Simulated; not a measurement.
The gradient vanishes at this geometry of CHF2.

```xyz
4

C      0.0507     0.0000     0.2581
H      1.1262     0.0000     0.0303
F     -0.5885     1.1052    -0.1441
F     -0.5885    -1.1052    -0.1441
```
Charge 0, spin multiplicity 2.

Problem. Is this stationary point a minimum or a saddle point for PBE/def2-TZVP, unrestricted as run? Give the evidence from the Hessian.

Solution. Minimum. Modes (cm⁻¹): 530, 960, 1136, 1141, 1279, 3023. At this point <S²> = 0.75.
